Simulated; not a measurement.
Geometry (Å), basis def2-TZVP:
```xyz
3

Ta     0.11609    -0.09414     0.11378
O      0.50721     0.63472    -1.40720
O     -1.56651     0.22427     0.36892
```

Output of a run of the program:

```
Functional definition: HF
integrals: 0.03 GiB planned
898 factors; their error is unknown
mean field: 0.23 GiB planned
mean field evaluation 1: about -5597.2713 eV, gradient 5.7e1 eV
mean field evaluation 2: about -5571.0656 eV, gradient 1.1e2 eV
mean field evaluation 4: about -5610.7300 eV, gradient 1.5e0 eV
mean field evaluation 8: about -5610.7944 eV, gradient 3.0e-1 eV
mean field evaluation 16: about -5610.8754 eV, gradient 3.9e-3 eV
mean field evaluation 32: about -5609.0640 eV, gradient 1.3e0 eV
mean field evaluation 64: about -5610.1406 eV, gradient 4.2e0 eV
mean field evaluation 96: about -5610.2622 eV, gradient 2.7e0 eV
mean field evaluation 128: about -5610.6307 eV, gradient 1.1e0 eV
mean field evaluation 160: about -5609.1845 eV, gradient 2.1e0 eV
mean field evaluation 192: about -5605.1635 eV, gradient 8.9e0 eV
mean field evaluation 224: about -5605.3730 eV, gradient 2.8e0 eV
mean field evaluation 256: about -5607.8528 eV, gradient 9.7e-1 eV
mean field evaluation 288: about -5602.3304 eV, gradient 1.1e1 eV
mean field -5610.87538054 eV, -206.1958670469 hartree, gradient 6.7e-5 eV, S^2 0.813589; 1 other end points of the search recorded, 0 dependent functions left out
the calculation of the forces begins
reference -5610.87538054 eV, -206.1958670469 hartree; 15, 14 occupied and 87, 88 virtual orbitals, 898 factors
relax step   1: F+E_penalty+E_count = -5610.87538054 eV  Δ(F+E_penalty+E_count) = +0.000e0 eV  max|allowed force component| = 1.613e0 eV/Å  Δτ_max = 0.0000 Å  (417 SCF iters, accepted)
these checks for a lower state are left out or cut short: starts, cluster_reference, orbital_swaps, neighbouring_geometries, increment
integrals: 0.03 GiB planned
898 factors; their error is unknown
mean field: 0.23 GiB planned
mean field -5610.92921284 eV, -206.1978453476 hartree, gradient 5.0e-5 eV, S^2 0.789009; 0 other end points of the search recorded, 0 dependent functions left out
the calculation of the forces begins
reference -5610.92921284 eV, -206.1978453476 hartree; 15, 14 occupied and 87, 88 virtual orbitals, 898 factors
relax step   2: F+E_penalty+E_count = -5610.92921284 eV  Δ(F+E_penalty+E_count) = -5.383e-2 eV  max|allowed force component| = 4.375e-1 eV/Å  Δτ_max = 0.0597 Å  (97 SCF iters, accepted)
these checks for a lower state are left out or cut short: starts, cluster_reference, orbital_swaps, neighbouring_geometries, increment
integrals: 0.03 GiB planned
898 factors; their error is unknown
mean field: 0.23 GiB planned
mean field evaluation 320: about -5610.8679 eV, gradient 9.8e-2 eV
mean field -5610.93836216 eV, -206.1981815787 hartree, gradient 4.5e-5 eV, S^2 0.792356; 0 other end points of the search recorded, 0 dependent functions left out
the calculation of the forces begins
reference -5610.93836216 eV, -206.1981815787 hartree; 15, 14 occupied and 87, 88 virtual orbitals, 898 factors
relax step   3: F+E_penalty+E_count = -5610.93836216 eV  Δ(F+E_penalty+E_count) = -9.149e-3 eV  max|allowed force component| = 9.208e-2 eV/Å  Δτ_max = 0.0177 Å  (90 SCF iters, accepted)
these checks for a lower state are left out or cut short: starts, cluster_reference, orbital_swaps, neighbouring_geometries, increment
integrals: 0.03 GiB planned
898 factors; their error is unknown
mean field: 0.23 GiB planned
mean field -5610.93879458 eV, -206.1981974700 hartree, gradient 4.7e-5 eV, S^2 0.792316; 0 other end points of the search recorded, 0 dependent functions left out
the calculation of the forces begins
reference -5610.93879458 eV, -206.1981974700 hartree; 15, 14 occupied and 87, 88 virtual orbitals, 898 factors
relax step   4: F+E_penalty+E_count = -5610.93879458 eV  Δ(F+E_penalty+E_count) = -4.324e-4 eV  max|allowed force component| = 7.920e-2 eV/Å  Δτ_max = 0.0047 Å  (93 SCF iters, accepted)
these checks for a lower state are left out or cut short: starts, cluster_reference, orbital_swaps, neighbouring_geometries, increment
integrals: 0.03 GiB planned
898 factors; their error is unknown
mean field: 0.23 GiB planned
mean field -5610.93890862 eV, -206.1982016609 hartree, gradient 4.5e-5 eV, S^2 0.791634; 0 other end points of the search recorded, 0 dependent functions left out
the calculation of the forces begins
reference -5610.93890862 eV, -206.1982016609 hartree; 15, 14 occupied and 87, 88 virtual orbitals, 898 factors
relax step   5: F+E_penalty+E_count = -5610.93890862 eV  Δ(F+E_penalty+E_count) = -1.140e-4 eV  max|allowed force component| = 2.386e-4 eV/Å  Δτ_max = 0.0018 Å  (96 SCF iters, accepted)
integrals: 0.03 GiB planned
898 factors; their error is unknown
mean field: 0.23 GiB planned
mean field evaluation 352: about -5610.9389 eV, gradient 3.4e-3 eV
mean field evaluation 384: about -5608.8433 eV, gradient 1.3e0 eV
mean field evaluation 416: about -5610.1416 eV, gradient 4.4e0 eV
mean field evaluation 448: about -5609.2786 eV, gradient 1.2e0 eV
mean field evaluation 480: about -5602.7056 eV, gradient 4.0e1 eV
mean field evaluation 512: about -5605.5953 eV, gradient 5.9e0 eV
mean field evaluation 544: about -5603.4813 eV, gradient 6.8e0 eV
mean field evaluation 576: about -5610.9388 eV, gradient 4.0e-2 eV
mean field -5610.93890862 eV, -206.1982016609 hartree, gradient 4.7e-5 eV, S^2 0.791634; 3 other end points of the search recorded, 0 dependent functions left out
the calculation of the forces begins
reference -5610.93890862 eV, -206.1982016609 hartree; 15, 14 occupied and 87, 88 virtual orbitals, 898 factors
Total energy: -5610.93890862 eV, -206.1982016609 hartree
Atom 0 at     0.092362    -0.074897     0.090529 Å, force    -0.000229     0.000186    -0.000225 eV/Å
Atom 1 at     0.527642     0.626800    -1.402915 Å, force    -0.000009    -0.000117     0.000218 eV/Å
Atom 2 at    -1.563217     0.212952     0.387891 Å, force     0.000238    -0.000069     0.000007 eV/Å
Dipole moment:     0.798887    -0.647821     0.783033 e Å
```

Question: Write an input that produces this run.

Answer: This is not unique; one that fits is 
Input:
```yaml
crystal:
  periodic: [false, false, false]
  atoms:
    - {symbol: Ta, position_ang: [0.11608780, -0.09413614, 0.11378405]}
    - {symbol: O, position_ang: [0.50721003, 0.63472421, -1.40720343]}
    - {symbol: O, position_ang: [-1.56651118, 0.22426804, 0.36892397]}
basis:
  gaussian:
    orbitals: def2-TZVP
hamiltonian:
  xc: {name: HF}
magnetization: {spin_polarized: true, initial_magnetization: 1}
relax: {f_tol: 0.003, max_steps: 100}
```
